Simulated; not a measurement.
Tl II, 80 electrons, occupied as [Hg]. Calculated with a radial shooting solver on a logarithmic mesh with Libxc functionals: Dirac Kohn-Sham, PBEsol, spin-unpolarised, spherical densities, finite nucleus; Fermi nuclear charge, rms radius 5.4759 fm.

Unscreened Slater integrals over Kohn-Sham orbitals (hartree). Large and small components are both included. Empty in this configuration: 6p1/2.

| integral | value |
|---|---|
| F0(6s1/2,6s1/2) | 0.37898 |
| F0(6s1/2,5d5/2) | 0.44863 |
| G2(6s1/2,5d5/2) | 0.10477 |
| F0(6s1/2,5d3/2) | 0.45204 |
| G2(6s1/2,5d3/2) | 0.095409 |
| F0(6s1/2,5p3/2) | 0.47016 |
| G1(6s1/2,5p3/2) | 0.037314 |
| F0(6s1/2,6p1/2) | 0.33425 |
| G1(6s1/2,6p1/2) | 0.21670 |
| F0(5d5/2,5d5/2) | 0.64399 |
| F2(5d5/2,5d5/2) | 0.33204 |
| F4(5d5/2,5d5/2) | 0.21970 |
| F0(5d5/2,5d3/2) | 0.65637 |
| F2(5d5/2,5d3/2) | 0.33846 |
| G2(5d5/2,5d3/2) | 0.33790 |
| G4(5d5/2,5d3/2) | 0.22383 |
| F0(5d5/2,5p3/2) | 0.73075 |
| F2(5d5/2,5p3/2) | 0.36371 |
| G1(5d5/2,5p3/2) | 0.44293 |
| G3(5d5/2,5p3/2) | 0.27413 |
| F0(5d5/2,6p1/2) | 0.37460 |
| G3(5d5/2,6p1/2) | 0.050253 |
| F0(5d3/2,5d3/2) | 0.66954 |
| F2(5d3/2,5d3/2) | 0.34601 |
| F0(5d3/2,5p3/2) | 0.74938 |
| F2(5d3/2,5p3/2) | 0.37886 |
| G1(5d3/2,5p3/2) | 0.46916 |
| G3(5d3/2,5p3/2) | 0.29055 |
| F0(5d3/2,6p1/2) | 0.37651 |
| G1(5d3/2,6p1/2) | 0.058512 |
| F0(5p3/2,5p3/2) | 0.86787 |
| F2(5p3/2,5p3/2) | 0.46702 |
| F0(5p3/2,6p1/2) | 0.38660 |
| G2(5p3/2,6p1/2) | 0.019008 |
| F0(6p1/2,6p1/2) | 0.30364 |

Cost: the calculation behind this needed 0.23 s of wall time on one thread (processor not recorded).
